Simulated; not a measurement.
Results of a calculation; reference values are marked as such.
Ionisation ladder of xenon, from Xe I to Xe VIII. Each ion is in the ground configuration listed by NIST, and IE = E(next ion) - E(this ion). Code: a radial shooting solver on a logarithmic mesh with Libxc functionals. Model: Dirac Kohn-Sham, PBEsol, spin-unpolarised, spherical densities, point nucleus; open shells fill j = l - 1/2 first.

species,configuration,E (hartree),"IE, Delta-SCF (eV)","IE, NIST (eV)",kind,error (eV)
Xe I,[Xe],-7447.22133,12.120,12.130,exp.,-0.010
Xe II,[Kr] 4d10 5s2 5p5,-7446.77593,21.246,20.975,semi-emp.,+0.271
Xe III,[Kr] 4d10 5s2 5p4,-7445.99516,31.128,31.05,semi-emp.,+0.078
Xe IV,[Kr] 4d10 5s2 5p3,-7444.85121,41.626,42.2,exp.,-0.574
Xe V,[Kr] 4d10 5s2 5p2,-7443.32150,54.697,54.1,semi-emp.,+0.597
Xe VI,[Kr] 4d10 5s2 5p1,-7441.31143,66.480,66.70,exp.,-0.223
Xe VII,[Kr] 4d10 5s2,-7438.86834,92.908,91.6,semi-emp.,+1.308
Xe VIII,[Kr] 4d10 5s1,-7435.45402,106.48,105.98,exp.,+0.5

Reference values: NIST Atomic Spectra Database (exp. = measured, semi-emp. = semi-empirical, theory = theoretical value adopted there). Errors are taken from the NIST values before rounding. The ionisation energy per charge of the ion left behind rises most, in proportion, at Xe VII ([Kr] 4d10 5s2), from 11.080 to 13.273 eV. Against the entries that are not theoretical the mean signed error is +0.3 % and the largest +1.4 %. Spin polarisation and multiplet splitting are left out, so open shells lie too high by an amount that depends on their filling.

Beside tabulated values, note that spin-unpolarised runs miss the spin-polarisation part of the exchange energy of open shells.

Cost: 9 timed runs behind this took 0.14 to 3.2 s of wall time each (median 0.16 s), on one thread (processor not recorded).
